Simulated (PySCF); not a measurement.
Electrostatic solvation of a mixed set.

Computed with PySCF at wB97X-D/def2-SVPD, non-relativistic, each on one gas-phase PBE0-D3(BJ)/def2-SVP geometry that isn't relaxed in the solvent. The solvent is an IEF-PCM continuum (cavity from Bondi-type radii × 1.2). Specific hydrogen bonds and non-electrostatic terms are outside this model.

Task: Order them by E(solvent) − E(gas) in acetonitrile (ε = 35.69), most negative first (kcal/mol).
A. `[CH2:1]=[CH:2][CH2:3][N@@H+:4]([CH3:5])[AlH3-:6]` with C1–C2–C3–N4 112°, C2–C3–N4–C5 67°
B. `[CH3:1][CH:2]([CH3:3])[CH2:4][C:5]([NH2:6])=[S:7]` with C1–C2–C4–C5 61°, C2–C4–C5–N6 -120°, C4–C5–N6–H 0° and 180° (3-methylbutanethioamide)
C. `[CH3:1][CH2:2][CH2:3][N:4]([CH3:5])[AlH2:6]` with C1–C2–C3–N4 -67°, C2–C3–N4–C5 169°
D. `[NH3+:1][AlH2-:2][CH:3]1[CH2:4][CH2:5][CH2:6]1` with N1–Al2–C3–C4 -132°, Al2–C3–C4–C5 -96°, C3–C4–C5–C6 -21°, C4–C5–C6–C3 21°, Al2–C3–C6–C5 96°

Result: D (-13.1), A (-10.3), B (-10.0), C (-3.0).

| SMILES | charge | ΔE (kcal/mol) | polarisation term (kcal/mol) | HOMO shift (eV) | dipole gas (D) | dipole solvent (D) | atoms | lowest singlet, gas (eV) | lowest singlet, solvent (eV) |
| --- | --- | --- | --- | --- | --- | --- | --- | --- | --- |
| [NH3+][AlH2-][CH]1CCC1 | 0 | -13.1 | -15.6 | -0.14 | 5.43 | 6.85 | 18 | 5.80 | 6.25 |
| C=CC[N@@H+](C)[AlH3-] | 0 | -10.3 | -12.1 | -0.44 | 5.51 | 6.76 | 18 | 6.64 | 7.06 |
| CC(C)CC(N)=S | 0 | -10.0 | -13.4 | -0.38 | 4.40 | 6.74 | 18 | 3.46 | 3.80 |
| CCC[N](C)[AlH2] | 0 | -3.0 | -3.3 | +0.16 | 1.12 | 1.38 | 18 | 5.08 | 5.15 |

The polarisation term is half the interaction of the solute with the induced surface charges. Singlets are vertical TDDFT energies (frozen core, non-equilibrium response), the lowest in each medium.

wB97X-D is run here without its empirical dispersion term; that term would change no orbital, density or response property at a fixed geometry.

Cost: 8 timed runs behind this (TDDFT wB97X-D/def2-SVPD; inputs of 18 atoms) took 29 s to 4 min of wall time each (median 48 s), on one thread of AMD EPYC 7B13 (where recorded). Some hosts were shared with other jobs.
